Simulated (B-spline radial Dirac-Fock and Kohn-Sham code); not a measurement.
# Electron momentum distribution of Np⁸⁰⁺: Compton profiles

System: Np⁸⁰⁺ in the configuration 1s2 2s2 2p6 3s2 3p1.

Calculated with a B-spline atomic structure program, using the impulse approximation on Dirac-Fock orbitals of the configuration average with a finite nucleus. pz is in atomic units of momentum; subshell profiles are per electron, for a selection of subshells; open shells are spread over both j values by their weights.

```tsv
pz	J total	J 2s1/2	J 2p1/2	J 2p3/2	J 3p3/2
0	0.2848	0.0257	0.0124	0.0147	0.0330
0.8	0.2838	0.0257	0.0124	0.0147	0.0330
1	0.2832	0.0257	0.0124	0.0147	0.0330
1.2	0.2826	0.0256	0.0124	0.0147	0.0330
1.4	0.2818	0.0256	0.0124	0.0147	0.0330
1.6	0.2809	0.0256	0.0124	0.0147	0.0330
1.8	0.2799	0.0255	0.0124	0.0147	0.0330
2	0.2788	0.0255	0.0124	0.0147	0.0330
2.5	0.2755	0.0253	0.0124	0.0147	0.0330
3	0.2717	0.0251	0.0124	0.0147	0.0329
4	0.2623	0.0246	0.0124	0.0147	0.0326
5	0.2512	0.0240	0.0124	0.0147	0.0321
7	0.2260	0.0225	0.0124	0.0147	0.0299
10	0.1885	0.0196	0.0122	0.0144	0.0239
15	0.1428	0.0140	0.0118	0.0135	0.0116
20	0.1145	0.00898	0.0108	0.0119	0.00419
30	0.07164	0.00286	0.00795	0.00771	0.00184
40	0.04196	0.000957	0.00509	0.00420	0.00154
60	0.01655	0.000634	0.00177	0.00105	0.000467
100	0.004493	0.000351	0.000249	8.42e-05	3.53e-05
```

J(0) = 0.2848. The 3s1/2 subshell gives the largest part, 36 %.

Mean momentum ⟨p⟩ by subshell (a.u.): 1s1/2 114, 2s1/2 41.1, 2p1/2 52.9, 2p3/2 42.5, 3s1/2 22.3, 3p1/2 26.3, 3p3/2 23.3.
